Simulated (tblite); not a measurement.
C₄H₁₁N₂OSi (doublet state).
SMILES with atom numbers: `[CH3:1][C:2](=[O:3])[N:4][SiH2:5][N:6]([CH3:7])[CH3:8]` (hydrogens: H9, H10, H11 on C1; H12, H13 on Si5; H14, H15, H16 on C7; H17, H18, H19 on C8)

Structure used (GFN2-xTB), in Å, numbered top down from 1:
```xyz
19
C4H11N2OSi angstrom
C      3.2384    0.0558   -0.2925
C      2.2634   -1.0141    0.3035
O      2.7544   -2.0549    0.6877
N      1.0261   -0.6340    0.2880
Si     0.1213    0.7355   -0.0979
N     -1.4732    0.0657   -0.3117
C     -2.5622    0.9296   -0.6387
C     -1.8539   -1.1491    0.3405
H      3.0020    0.1820   -1.3436
H      4.2524   -0.3111   -0.1684
H      3.0934    0.9942    0.2308
H      0.1631    1.6967    1.0169
H      0.3754    1.4436   -1.3601
H     -3.3034    0.3903   -1.2353
H     -2.1964    1.7794   -1.2091
H     -3.0667    1.3066    0.2593
H     -2.2072   -0.9745    1.3633
H     -0.9798   -1.7963    0.3936
H     -2.6571   -1.6362   -0.2184
```

Level: GFN2-xTB in tblite, geometry and Hessian alike; calculated harmonic values, unscaled, isolated species. Against measured fundamentals such values can be off by several per cent, at times by over 20. Modes of hydrogen on silicon can be 10 to 20 % off. One conformer, not necessarily the lowest. Open shells enter through the occupations alone, without spin polarisation, and single modes of such species can be off by tens of per cent.

Harmonic wavenumbers (cm⁻¹): 40.2, 52.3, 78.1, 113.7, 121.3, 155.2, 176.2, 211.5, 263.8, 289.8, 392.9, 432.5, 496.8, 520.4, 570.4, 590.9, 671.1, 691.1, 750.5, 817.7, 925.5, 958.2, 990.0, 1016.1, 1046.7, 1067.3, 1103.2, 1231.9, 1258.3, 1296.3, 1375.5, 1401.1, 1418.0, 1442.3, 1443.4, 1446.7, 1474.2, 1476.9, 1491.2, 1724.3, 2152.8, 2209.2, 2895.4, 2902.3, 2952.8, 2960.9, 3013.3, 3038.0, 3046.5, 3059.5, 3065.5.

A = 3887, B = 874.9, C = 737.6 MHz; mass 131.064 u (most abundant isotopes); point group C1, symmetry number 1; spin multiplicity 2.

Problem. Zero-point energy?

Solution. ½Σν̃ = 32160 cm⁻¹ = 384.72 kJ/mol.

Problem. Give the ideal-gas entropy at 273.15 K and 1 bar in the rigid-rotor, harmonic-oscillator model (classical rotation).

Solution. Translation 167.84, rotation 121.25, vibration 140.43, spin (R ln 2) 5.76: S = 435.3 J/(mol K).

Problem. And Cp and H(273.15 K) − H(0)?

Solution. Cp = 162.91 J/(mol K), of which vibrations give 129.66 (their classical limit is 51 R = 424.0); H(273.15 K) − H(0) = 28.49 kJ/mol without the zero-point energy, 19.41 from vibrations.

Problem. How do the functions run with temperature in this model?

Solution. 
```tsv
T (K)	S (J/(mol K))	Cp (J/(mol K))	H − H(0) (kJ/mol)	G − H(0) (kJ/mol)	ln q(vib)
150	353.8	113.7	11.44	-41.62	4.31
250	421.3	153.8	24.82	-80.49	7.61
298.15	450.0	172.7	32.69	-101.47	9.12
400	506.2	211.0	52.26	-150.21	12.18
600	603.9	271.8	100.86	-261.46	17.80
900	726.5	332.4	192.23	-461.64	25.46
```

q(vib) and H(0) count from the zero-point level.

Problem. Blend soft modes into free rotors: weight 1/[1 + (100 cm⁻¹/ν̃)⁴] for the oscillator and the rest for a rotor with moment μB/(μ + B), μ = h/(8π²ν), B = 10⁻⁴⁴ kg m². What vibrational entropy results?

Solution. 126.94 J/(mol K) in place of 140.43, which changes −T·S at 273.15 K by +3.68 kJ/mol.

Hindered rotation and anharmonicity are outside this model. Other conformers, if any are populated, would add a mixing term that is left out. The structure is chiral; the term R ln 2 for an equal mix with its mirror image is left out.

On one thread, Arm Neoverse V1 (aarch64), on a shared host, this took 0.87 s wall. The figure is for the frequency step alone.
